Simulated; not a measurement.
Reaction (formal exchange of groups at the Si–C bond): `FCCC[SiH3]` + `[CH2]1[AlH][SiH2]1` → `[SiH3][Al]1[CH2][SiH2]1` + `CCCF`

Calculated with an electronic-structure code (gas phase, PBE0-D4/def2-TZVP geometries, no zero-point term in ΔE). CCSD(T)/CBS adds triple-zeta CCSD(T) − MP2 to the extrapolated MP2 energy (def2 sets, frozen cores). DFT in def2-TZVPP. B3LYP here is the variant with VWN-RPA as its local correlation; programs differ in this. One conformer a species, not always the lowest.

`FCCC[SiH3]`:

Z-matrix (Å, degrees):
```
C
C 1 1.508
F 1 1.386 2 110.3
H 1 1.095 2 111.2 3 -119.0
H 1 1.094 2 111.3 3 119.2
C 2 1.525 1 113.3 3 61.9
H 2 1.095 1 108.5 3 -61.0
H 2 1.096 1 107.5 3 -175.7
Si 6 1.876 2 113.6 1 -178.1
H 6 1.095 2 109.7 1 -56.6
H 6 1.096 2 110.2 1 60.1
H 9 1.490 6 110.3 2 -59.8
H 9 1.487 6 110.8 2 180.0
H 9 1.489 6 110.3 2 59.5
```

`[CH2]1[AlH][SiH2]1`:

```xyz
8

C    -0.481   -0.769   -0.138
Al    0.955    0.078   -1.152
Si   -0.006    0.823    0.833
H    -1.436   -0.638   -0.665
H    -0.489   -1.730    0.375
H     1.844   -0.109   -2.445
H     0.697    0.525    2.112
H    -1.084    1.819    1.081
```

`[SiH3][Al]1[CH2][SiH2]1`:

Z-matrix (Å, degrees):
```
Si
Al 1 2.446
H 1 1.491 2 108.5
H 1 1.489 2 111.6 3 119.0
H 1 1.488 2 112.0 3 -119.2
C 2 1.962 1 141.3 3 -87.2
Si 2 2.336 1 166.4 3 81.7
H 6 1.097 2 111.0 1 -75.4
H 6 1.089 2 127.2 1 61.6
H 7 1.488 2 129.6 1 91.6
H 7 1.489 2 119.0 1 -72.6
```

`CCCF`:

Z-matrix (Å, degrees):
```
C
C 1 1.519
H 1 1.091 2 110.8
H 1 1.092 2 111.2 3 -120.1
H 1 1.094 2 111.1 3 119.8
C 2 1.507 1 113.2 3 -59.2
H 2 1.095 1 110.4 3 62.7
H 2 1.096 1 110.4 3 -179.7
F 6 1.387 2 110.4 1 62.4
H 6 1.096 2 111.3 1 -56.6
H 6 1.094 2 111.5 1 -178.4
```

```
          level  ΔE (kJ/mol)  difference from CCSD(T)/CBS
      r2SCAN-D4        -32.3                         -6.1
        PBE0-D4        -35.6                         -9.4
       B3LYP-D4        -28.0                         -1.8
         B2PLYP        -27.8                         -1.6
            PBE        -41.6                        -15.4
         r2SCAN        -32.9                         -6.7
  HF/def2-TZVPP        -23.3                          2.9
CCSD/def2-TZVPP        -27.1                         -0.9
   HF/CBS(def2)        -22.3                          3.9
 CCSD/CBS(def2)        -25.2                          1.0
    CCSD(T)/CBS        -26.2                            0
```

Largest T1 diagnostic among the species: 0.014.

The D4 term adds +4.2 kJ/mol with B3LYP and +2.1 kJ/mol with PBE0; it sums over pairs of atoms, weighted by their polarisabilities, and B3LYP, whose exchange is more repulsive, gets the larger term. From PBE to PBE0 (25 % exact exchange), in def2-TZVPP and without D4, ΔE moves by +3.8 kJ/mol.

CCSD(T)/CBS has its own doubt, a few kJ/mol and more with outer-core shells, so smaller differences from it don't rank the levels.

Wall times of runs on species here (8 to 14 atoms): PBE0-D4/def2-TZVPP single point (4 runs), 1.7 to 6 s each; B3LYP-D4/def2-TZVPP single point (4 runs), 2.3 to 9 s each; r2SCAN-D4/def2-TZVPP single point (4 runs), 2.6 to 9.5 s each; PBE0-D4/def2-TZVP relaxation (4 runs), 10 to 53 s each; PBE0-D4/def2-TZVP vibrational analysis (3 runs), 71 s to 4.2 min each; CCSD(T)/def2-TZVPP single point (4 runs), 21 s to 9.7 min each. They ran on 2 to 4 threads of various Arm Neoverse and Intel Xeon processors. The hosts were shared, and the program was a development build.
